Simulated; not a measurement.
Species: BN2H4F, charge 0, singlet. BN2H4F (SMILES NB(N)F).
B3LYP-D3(BJ)/def2-TZVP minimum from the program:
```xyz
8

B     -0.0101    -0.0116    -0.0062
F     -0.8331    -0.9610    -0.5147
N     -0.0496     1.2712    -0.5939
H     -0.6642     1.4760    -1.3611
H      0.5148     2.0460    -0.2977
N      0.8237    -0.3782     1.0722
H      1.4694     0.2429     1.5236
H      0.8098    -1.3081     1.4510
```

Atomisation energy term by term, kcal/mol (programs: the program). Radicals and triplets start from unrestricted determinants; spin-orbit coupling is neglected. Correlated methods leave the cores frozen. Rows without X2C or -DK are non-relativistic. CBS(X,Y): correlation extrapolated as X^-3, Hartree-Fock from the larger set. A bracket is a step between two methods taken in the basis named. '+ core + X2C': CCSD(T) terms for core correlation (cc-pwCVTZ) and scalar relativity (cc-pVTZ-DK). Where a partner has so few electrons that a lower coupled-cluster level is exact, that level stands in.

| term | basis | kcal/mol |
|---|---|---|
| Hartree-Fock | cc-pVQZ | 545.81 |
| CCSD correlation | CBS(cc-pVTZ,cc-pVQZ) | 204.21 |
| (T) | CBS(cc-pVTZ,cc-pVQZ) | 12.71 |
| CCSDT(Q) - CCSD(T) | cc-pVDZ | 0.70 |
| core correlation | cc-pwCVTZ | 3.18 |
| scalar relativity | X2C, cc-pVTZ-DK | -0.89 |
| minus zero-point energy | B3LYP-D3(BJ)/def2-TZVP, harmonic | -37.65 |
| sum: D0 |  | 728.1 |
